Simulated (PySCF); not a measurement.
Species: C₂H₁₀NPSi.
Structure used (GFN2-xTB), in Å, numbered top down from 1:
```xyz
15
C2H10NPSi angstrom
C     -2.115   -0.180    0.096
C     -0.972    0.692   -0.404
Si     0.738   -0.054   -0.029
N      0.883   -1.533   -0.900
P      2.347    1.235   -0.922
H     -2.039   -0.336    1.169
H     -2.093   -1.152   -0.390
H     -3.079    0.282   -0.112
H     -1.051    1.680    0.053
H     -1.077    0.840   -1.480
H      0.877   -0.189    1.440
H      0.216   -2.272   -0.757
H      1.794   -1.913   -1.096
H      3.365    0.652   -0.192
H      2.202    2.256   -0.003
```

A PySCF run (density fitting, gas phase, GFN2-xTB geometry) gave HOMO -7.14 eV, LUMO 0.23 eV, dipole 1.47 D and E = -767.165 Eh.

Question: Which of these levels was it?
A. PBE0/pcSseg-1
B. OLYP/pcSseg-0
C. PBE0/def2-SVPD
D. BP86/3-21G

Answer: C. It is PBE0/def2-SVPD. All candidates on this geometry:

```csv
level and settings,kind,basis functions,SCF cycles,E (Eh),HOMO (eV),LUMO (eV),dipole (D)
OLYP/pcSseg-0,GGA,73,13,-766.7207,-5.35,0.14,2.25
"BP86/3-21G, level shift 0.3 Eh",GGA,73,12,-763.8683,-5.27,0.26,2.26
PBE0/def2-SVPD,global hybrid,188,12,-767.1649,-7.14,0.23,1.47
PBE0/pcSseg-1,global hybrid,149,12,-767.4015,-7.14,0.58,1.73
```

The nearest other candidate, by the summed differences of HOMO and LUMO, is PBE0/pcSseg-1: its HOMO differs by 0.00 eV and its LUMO by +0.35 eV. Cycle counts include a coarse-grid stage where the run had one.

Wall time of the runs with 15 atoms in the input: OLYP/pcSseg-0 NMR shielding, 7.5 s; TDDFT BP86/3-21G, 11 s; PBE0/pcSseg-1 NMR shielding, 15 s; TDDFT PBE0/def2-SVPD, 20 s. They ran on one thread of Arm Neoverse V1. The times give a sense of scale, and aren't a controlled comparison. The hosts were shared with other jobs.
